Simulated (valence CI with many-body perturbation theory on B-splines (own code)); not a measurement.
**Hs¹⁰³⁺: calculated level list**

Calculated by relativistic CI+MBPT: three valence electrons over a frozen Dirac-Fock core [He], radial functions for each j: 9 s, 9 p, 8 d, 6 f, 3 g, 1 h, with the one-electron correlation potential Σ1 (screened to all orders), the two-electron term Σ2, the three-electron term Σ3, Breit, model QED; selected single and double excitations, second order for the rest, scaled by the run's own slope (own B-spline code, finite nucleus).

The last digits are not significant, and no measured levels were compared; by estimate large intervals hold to a few tenths of a per cent, small ones and those within an open d or f shell to about a per cent.

Levels 1 to 43 of 43, with energies above the lowest level, (2s^2 2p1/2) J=1/2. "Leading %" is the weight of the configuration and term that name the level; weights of strongly mixed levels are sums over their largest components and can fall short, so below about 35 % the name and the second component can differ from the true leading terms, or belong to a minority configuration. In the jj column 3d3/2^4 stands for four electrons in 3d with j = 3/2. Lifetimes count E1, E2, E3, M1 and M2 decay at the calculated energies, and are blank where another channel may lead or the interval is too uncertain; long ones can be off by a factor of two.

| No. | Configuration | Term | J | E (eV) | Leading % | g | Lifetime | Leading jj |
| --- | --- | --- | --- | --- | --- | --- | --- | --- |
| 1 | 2s2.2p | 2P° | 1/2 | 0 | 100 | 0.537 |  | 2s^2 2p1/2 (100 %) |
| 2 | 2s.2p2 | 4P | 1/2 | 515 | 46 | 1.896 | 17.6 ps | 2s 2p1/2^2 (100 %) |
| 3 | 2s2.2p | 2P° | 3/2 | 9344 | 99 | 1.252 | 123 fs | 2s^2 2p3/2 (99 %) |
| 4 | 2s.2p2 | 4P | 3/2 | 9688 | 89 | 1.565 | 97.3 fs | 2s 2p1/2 2p3/2 (100 %) |
| 5 | 2s.2p2 | 2D | 5/2 | 9725 | 66 | 1.237 | 6.01 ps | 2s 2p1/2 2p3/2 (100 %) |
| 6 | 2s.2p2 | 2D | 3/2 | 9867 | 60 | 0.928 | 1.28 fs | 2s 2p1/2 2p3/2 (100 %) |
| 7 | 2s.2p2 | 2P | 1/2 | 9872 | 67 | 1.274 | 1.23 fs | 2s 2p1/2 2p3/2 (100 %) |
| 8 | 2p3 | 2P° | 3/2 | 10385 | 50 | 1.256 | 1.71 fs | 2p1/2^2 2p3/2 (99 %) |
| 9 | 2s.2p2 | 4P | 5/2 | 19060 | 66 | 1.374 | 5.12 fs | 2s 2p3/2^2 (100 %) |
| 10 | 2s.2p2 | 2S | 1/2 | 19254 | 67 | 1.868 | 1.61 fs | 2s 2p3/2^2 (100 %) |
| 11 | 2s.2p2 | 2P | 3/2 | 19256 | 56 | 1.127 | 828 as | 2s 2p3/2^2 (100 %) |
| 12 | 2p3 | 4S° | 3/2 | 19633 | 56 | 1.396 | 839 as | 2p1/2 2p3/2^2 (100 %) |
| 13 | 2p3 | 2D° | 5/2 | 19646 | 100 | 1.109 | 857 as | 2p1/2 2p3/2^2 (100 %) |
| 14 | 2p3 | 2P° | 1/2 | 19757 | 100 | 0.537 | 820 as | 2p1/2 2p3/2^2 (100 %) |
| 15 | 2s2.3s | 2S | 1/2 | 27843 | 98 | 1.949 | 452 as | 2s^2 3s (98 %) |
| 16 | 2s2.3p | 2P° | 1/2 | 27997 | 96 | 0.621 | 9.74 fs | 2s^2 3p1/2 (96 %) |
| 17 | 2s.2p.3s | 4P° | 1/2 | 28166 | 87 | 2.340 | 495 as | 2s 2p1/2 3s (99 %) |
| 18 | 2s.2p.3s | 4P° | 3/2 | 28197 | 56 | 1.458 | 455 as | 2s 2p1/2 3s (100 %) |
| 19 | 2s.2p.3s | 2P° | 1/2 | 28270 | 96 | 0.566 | 527 as | 2s 2p1/2 3s (98 %) |
| 20 | 2s.2p.3p | 4D | 1/2 | 28290 | 72 | 0.195 | 808 as | 2s 2p1/2 3p1/2 (100 %) |
| 21 | 2s.2p.3p | 4D | 3/2 | 28319 | 38 | 1.012 | 311 as | 2s 2p1/2 3p1/2 (100 %) |
| 22 | 2s.2p.3p | 4P | 1/2 | 28431 | 44 | 1.830 | 500 as | 2s 2p1/2 3p1/2 (99 %) |
| 23 | 2p2.3s | 4P | 1/2 | 28762 | 44 | 1.952 | 544 as | 2p1/2^2 3s (98 %) |
| 24 | 2p2.3p | 2P° | 1/2 | 28870 | 48 | 0.613 | 205 as | 2p1/2^2 3p1/2 (98 %) |
| 25 | 2p3 | 2P° | 3/2 | 29081 | 50 | 1.249 | 559 as | 2p3/2^3 (100 %) |
| 26 | 2s2.3p | 2P° | 3/2 | 30760 | 98 | 1.298 | 6.06 fs | 2s^2 3p3/2 (98 %) |
| 27 | 2s2.3d | 2D | 3/2 | 30846 | 98 | 0.764 | 103 as | 2s^2 3d3/2 (98 %) |
| 28 | 2s.2p.3p | 4P | 3/2 | 31081 | 32 | 1.381 | 1.86 fs | 2s 2p1/2 3p3/2 (100 %) |
| 29 | 2s.2p.3p | 2D | 5/2 | 31115 | 43 | 1.263 | 7.12 fs | 2s 2p1/2 3p3/2 (100 %) |
| 30 | 2s.2p.3p | 2D | 3/2 | 31127 | 42 | 1.190 | 873 as | 2s 2p1/2 3p3/2 (100 %) |
| 31 | 2s.2p.3p | 2P | 1/2 | 31132 | 44 | 1.354 | 511 as | 2s 2p1/2 3p3/2 (100 %) |
| 32 | 2s.2p.3d | 4F° | 3/2 | 31153 | 65 | 0.586 | 353 as | 2s 2p1/2 3d3/2 (100 %) |
| 33 | 2s.2p.3d | 2F° | 5/2 | 31188 | 39 | 0.945 | 679 as | 2s 2p1/2 3d3/2 (100 %) |
| 34 | 2s.2p.3d | 2P° | 3/2 | 31208 | 30 | 1.064 | 91.5 as | 2s 2p1/2 3d3/2 (100 %) |
| 35 | 2s.2p.3d | 4D° | 1/2 | 31215 | 51 | 0.464 | 83.8 as | 2s 2p1/2 3d3/2 (100 %) |
| 36 | 2s2.3d | 2D | 5/2 | 31440 | 98 | 1.167 | 132 as | 2s^2 3d5/2 (98 %) |
| 37 | 2p2.3p | 2P° | 3/2 | 31653 | 36 | 1.294 | 768 as | 2p1/2^2 3p3/2 (97 %) |
| 38 | 2p2.3d | 2D | 3/2 | 31721 | 44 | 0.763 | 631 as | 2p1/2^2 3d3/2 (98 %) |
| 39 | 2s.2p.3d | 4P° | 5/2 | 31751 | 32 | 1.279 | 132 as | 2s 2p1/2 3d5/2 (100 %) |
| 40 | 2s.2p.3d | 2F° | 7/2 | 31785 | 43 | 1.180 | 133 as | 2s 2p1/2 3d5/2 (100 %) |
| 41 | 2s.2p.3d | 2F° | 5/2 | 31802 | 43 | 1.057 | 131 as | 2s 2p1/2 3d5/2 (100 %) |
| 42 | 2s.2p.3d | 2P° | 3/2 | 31810 | 39 | 1.148 | 131 as | 2s 2p1/2 3d5/2 (98 %) |
| 43 | 2p2.3d | 2D | 5/2 | 32321 | 38 | 1.167 | 132 as | 2p1/2^2 3d5/2 (98 %) |

The ionisation energy to 2s2 1S_0 of the next ion comes out as 48095 eV (NIST: 48100 ± 500 eV (theoretical)). All 43 levels together are meant to be complete up to 32378 eV.

Run time: the run behind this took 11 s on one thread of Arm Neoverse V1. The host was shared with other jobs, which can slow a run.
